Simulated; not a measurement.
Reactions of `B[SiH](C)BF`.

Isolated molecules relaxed with PBE0-D4/def2-TZVP; ΔE leaves out vibrations. CCSD(T)/CBS adds triple-zeta CCSD(T) − MP2 to the extrapolated MP2 energy (def2 sets, frozen cores). This one scheme is used for every species. DFT in def2-TZVPP. For Br outer-core shells are correlated without core-valence functions, which leaves a few kJ/mol of doubt a bond. Scalar relativity is left out up to krypton. One conformer a species, not always the lowest.

```csv
reaction,HF/CBS(def2) (eV),ωB97M-V (eV),PBE0-D4 (eV),PBE-D4 (eV),CCSD(T)/CBS(def2) (eV)
`B[SiH](C)BF` + `C#C` → `B[SiH](C)C#C` + `BF`,-0.82,-0.64,-0.55,-0.48,-0.65
`B[SiH](C)BF` + `C#CC#N` → `N#CBF` + `B[SiH](C)C#C`,-1.46,-1.22,-0.97,-0.81,-1.20
`B[SiH](C)BF` + `CO[SiH](N)O` → `B[SiH](O)OC` + `C[SiH](N)BF`,0.36,0.43,0.46,0.47,0.43
`B[SiH](C)BF` + `FC(F)(F)O[SiH3]` → `B[SiH](C)[SiH3]` + `FBOC(F)(F)F`,-0.72,-0.81,-0.92,-0.91,-0.80
`B[SiH](C)BF` + `CNN` → `BNC` + `C[SiH](N)BF`,-3.97,-3.94,-3.78,-3.70,-3.94
`B[SiH](C)BF` + `CC` → `B[SiH](C)CC` + `BF`,-0.15,-0.13,-0.01,0.06,-0.11
`B[SiH](C)BF` + `COCS` → `COCBF` + `B[SiH](C)S`,-1.39,-1.27,-1.17,-1.06,-1.23
`B[SiH](C)BF` + CH₃SH → `CBF` + `B[SiH](C)S`,-1.68,-1.64,-1.56,-1.47,-1.61
`B[SiH](C)BF` + HBr → `FBBr` + `B[SiH2]C`,-1.26,-1.14,-1.06,-1.00,-1.13
`B[SiH](C)BF` + `CNB[SiH3]` → `B[SiH](C)B[SiH3]` + `CNBF`,-0.04,0.02,0.01,0.05,0.02
```

Largest T1 diagnostic: 0.015, for `B[SiH](C)B[SiH3]`.

Wall-clock times of runs on species here (2 to 16 atoms): PBE-D4/def2-TZVPP single point (27 runs), 0.4 to 7 s each; B97M-V/def2-TZVPP single point (19 runs), 0.85 to 23 s each; PBE0-D4/def2-TZVP relaxation (27 runs), 1.9 s to 1.8 min each; PBE0-D4/def2-TZVP vibrational analysis (19 runs), 2.1 s to 5.8 min each. They ran on 2 to 4 threads of various AMD EPYC, Arm Neoverse and Intel Xeon processors (where recorded). Some hosts were shared, and the program was a development build.
